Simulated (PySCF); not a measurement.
Lowest empty level (eV) of eight silicon and germanium compounds: PBE beside ωB97X, computed with PySCF for isolated molecules in the bases named; differences from unrounded values. The eight are the first of their class met in an unordered collection, after screening for sound electronic states; none was chosen by its value. Each molecule has one DFT geometry for both levels.

```csv
molecule,basis,ωB97X,PBE,difference
"GeH7NSi2, SMILES [NH]1[SiH2][SiH2][GeH2]1",def2-TZVP,1.34,?,?
"C3H10OSi2, SMILES CC(=O)[SiH2]C[SiH3]",def2-TZVP,1.13,-2.32,-3.46
"C4H11FSi, SMILES F[C@H](CCC)[SiH3]",def2-TZVP,2.54,?,?
"C₂H₉ClOSi₂, SMILES C[Si@H]([C@H]([SiH3])O)Cl",def2-TZVP,2.25,-0.69,-2.94
"C₃H₆F₂Si, SMILES F/C(C)=C\[SiH2]F",def2-TZVP,1.71,?,?
"CH5ClO3Si, SMILES CO[Si](O)(O)Cl",def2-TZVP,2.55,-0.51,-3.06
"FGeH7Si2, SMILES F[SiH2][SiH2][GeH3]",def2-TZVP,1.02,-1.78,-2.81
"CH₅F₃Si₂, SMILES C[Si@H](F)[SiH](F)F",def2-TZVP,1.14,-1.83,-2.97
```

Task: Fill in the missing entries. (An estimate is asked for; the answer gives what the named calculation found.)

Result: 
- C₃H₆F₂Si, SMILES F/C(C)=C\[SiH2]F, PBE: -1.41
- C₃H₆F₂Si, SMILES F/C(C)=C\[SiH2]F, difference: -3.13
- GeH7NSi2, SMILES [NH]1[SiH2][SiH2][GeH2]1, PBE: -1.39
- GeH7NSi2, SMILES [NH]1[SiH2][SiH2][GeH2]1, difference: -2.73
- C4H11FSi, SMILES F[C@H](CCC)[SiH3], PBE: -0.22
- C4H11FSi, SMILES F[C@H](CCC)[SiH3], difference: -2.76

PBE lies below ωB97X in 8 and above it in 0 of the eight; the mean signed difference is -2.98 and the largest -3.46 eV.
